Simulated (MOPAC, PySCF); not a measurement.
Ligands exchanged one at a time, In F-N(CH3)2. Gas-phase values, no solvent. One relaxed conformer stands for each flexible species; it need not be the lowest. Strings in code marks are SMILES.

Quantity: redistribution energy (mixed species minus the weighted end members), in kJ/mol. Semi-empirical values (MOPAC) are differences of heats of formation.

Level 1: M06-2X/6-31G* (LANL2DZ on In) // CAM-B3LYP-D3(BJ)/def2-SVP (PySCF)
Level 2: frozen-core MP2/6-31G* (LANL2DZ on In) // CAM-B3LYP-D3(BJ)/def2-SVP (PySCF)
Level 3: HF/6-31G* (LANL2DZ on In) // CAM-B3LYP-D3(BJ)/def2-SVP (PySCF)
Level 4: PM3 // CAM-B3LYP-D3(BJ)/def2-SVP (MOPAC)

```json
[
 {"species": "1 of 3 F replaced by N(CH3)2: `C[N](C)[In]([F])[F]` (C–N–In–F torsion 180°)", "level 2": "-23.52", "level 3": "-27.34", "level 4": "-37.69"},
 {"species": "2 of 3 F replaced by N(CH3)2: `C[N](C)[In]([F])[N](C)C` (C–N–In–F torsion 180°, F–In–N–C torsion 180°)", "level 2": "-19.98", "level 3": "-24.70", "level 4": "-37.16"}
]
```

What does level 1 give for each?


- 1 of 3 F replaced by N(CH3)2: `C[N](C)[In]([F])[F]` (C–N–In–F torsion 180°): -22.35
- 2 of 3 F replaced by N(CH3)2: `C[N](C)[In]([F])[N](C)C` (C–N–In–F torsion 180°, F–In–N–C torsion 180°): -18.68
